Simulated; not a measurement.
Total energies of C2H6FNSi (`N=CC(F)[SiH3]`).

```tsv
atom	x (Å)	y (Å)	z (Å)
N1	-0.941	1.687	-1.022
C2	-0.173	0.698	-1.186
C3	0.746	0.091	-0.175
F4	1.716	-0.675	-0.817
Si5	-0.215	-1.035	1.036
H6	-0.841	2.089	-0.086
H7	-0.186	0.179	-2.149
H8	1.261	0.880	0.387
H9	-0.946	-2.064	0.259
H10	0.748	-1.672	1.968
H11	-1.169	-0.178	1.784
```

Total charge 0; spin multiplicity 1. Geometry: relaxed with PBE0-D4/def2-TZVP. It is one conformer, not always the lowest. Basis def2-TZVPP, the Gaussian-basis code of the program.

RPA on PBE orbitals: Hartree–Fock energy of these orbitals -522.05453 Eh, correlation -1.48099 Eh (frozen core).

```
             functional  energy without D4 (Eh)  D4 term (kJ/mol)
            LDA (SPW92)              -520.98223                 –
                    PBE              -523.55538             -21.0
                 revPBE              -523.83969             -66.8
                   BLYP              -523.90950             -46.5
                 r2SCAN              -523.82573              -5.2
                 B97M-V              -523.85486                 –
                   PBE0              -523.59382             -17.7
                  B3LYP              -524.00229             -33.7
                r2SCANh              -523.81120              -5.5
                r2SCAN0              -523.79070              -6.1
HSE06 (plane-wave form)              -523.57568             -16.4
                  BHLYP              -523.85471             -24.6
              CAM-B3LYP              -523.88968             -17.8
                LC-ωPBE              -523.73970                 –
                ωB97X-V              -523.85510                 –
                ωB97M-V              -523.86653                 –
                 B2PLYP              -523.68428                 –
               PBE-QIDH              -523.47478                 –
```

B3LYP takes the VWN-RPA correlation (the form of Gaussian; ORCA's B3LYP/G). HSE06 is the plane-wave form, built on full-range PBE exchange. The double hybrids freeze the cores in their second-order part.

LC-ωPBE has ω = 0.4 bohr⁻¹.

Wall times of runs on this molecule (11 atoms): PBE0-D4/def2-TZVPP single point, 2.3 s; LC-wPBE/def2-TZVPP single point, 2.5 s; wB97X-V/def2-TZVPP single point, 7 s; wB97M-V/def2-TZVPP single point, 11 s; PBE0-D4/def2-TZVP relaxation, 20 s; PBE0-D4/def2-TZVP vibrational analysis, 2.4 min. They ran on 4 threads of Arm Neoverse V2. The hosts were shared, and the program was a development build.
